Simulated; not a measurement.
All-electron atom: Hs in [Rn] 5f14 6d6 7s2. All-electron calculation, scalar-relativistic Kohn-Sham, BLYP, spin-unpolarised, spherical densities, point nucleus. Program: a radial shooting solver on a logarithmic mesh with Libxc functionals.

Normalised radial functions P(r) = r R(r), r in bohr:

```
   r/bohr * 7s (the largest magnitude, 0.689, reaches the edge; | marks zero)
 0.001197                             | *
 0.001635                             | *
 0.002233                             | *
 0.003051                             | *
 0.004168                             | *
  0.00574                             | *
 0.007842                             |*
  0.01071                             *
  0.01464                            *|
     0.02                          *  |
  0.02754                          *  |
  0.03762                           * |
  0.05139                             |*
  0.07021                             |   *
  0.09669                             |   *
   0.1321                            *|
   0.1805                       *     |
   0.2465                           * |
   0.3368                             |      *
   0.4638                             |     *
   0.6337                      *      |
   0.8657                *            |
    1.183                            *|
    1.616                             |                *
    2.225                             |                          *
     3.04                             |                      *
    4.153                             |            *
    5.673                             |    *
    7.751                             |*
```

7s: eigenvalue -7.661 eV, 6 radial nodes at r = 0.0110, 0.0477, 0.124, 0.268, 0.549, 1.21 bohr, <r> = 2.78 bohr, 90 % of the charge inside 4.11 bohr.

Time and hardware: the calculation behind this took 0.23 s of wall time on one thread (processor not recorded).
